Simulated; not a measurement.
Task: The mean radii <r> (bohr) of the occupied orbitals of an atom or ion are listed with their occupations. Calculated with a radial shooting solver on a logarithmic mesh with Libxc functionals: Dirac Kohn-Sham, relativistic LDA (MacDonald-Vosko exchange, VWN5 correlation), spin-unpolarised, spherical densities, finite nucleus; Fermi nuclear charge, rms radius of each element as measured or else 0.836 A^(1/3) + 0.57 fm.

| orbital | occ. | <r> |
|---|---|---|
| 1s1/2 | 2 | 0.01373 |
| 2s1/2 | 2 | 0.05683 |
| 2p1/2 | 2 | 0.04600 |
| 2p3/2 | 4 | 0.05616 |
| 3s1/2 | 2 | 0.1478 |
| 3p1/2 | 2 | 0.1388 |
| 3p3/2 | 4 | 0.1570 |
| 3d3/2 | 4 | 0.1353 |
| 3d5/2 | 6 | 0.1407 |
| 4s1/2 | 2 | 0.3211 |
| 4p1/2 | 2 | 0.3191 |
| 4p3/2 | 4 | 0.3555 |
| 4d3/2 | 4 | 0.3518 |
| 4d5/2 | 6 | 0.3627 |
| 4f5/2 | 6 | 0.3512 |
| 4f7/2 | 8 | 0.3566 |
| 5s1/2 | 2 | 0.6649 |
| 5p1/2 | 2 | 0.6895 |
| 5p3/2 | 4 | 0.7636 |
| 5d3/2 | 4 | 0.8395 |
| 5d5/2 | 6 | 0.8630 |
| 6s1/2 | 2 | 1.306 |

Name the element and its charge. Open shells, if any, fill j = l - 1/2 first.

Result: Z = 92, uranium, charge +12: U12+ in [Hg]. The 1s radius gives Z: for a bare nucleus <r> = (2 gamma + 1)/(2Z) with gamma = sqrt(1 - (Z/c)^2), 0.01349 bohr for Z = 92, and screening makes it slightly larger (0.01373 here). The occupations add up to 80, and the charge is Z minus that.

Cost: the run behind this took 0.17 s of wall time on one thread (processor not recorded).
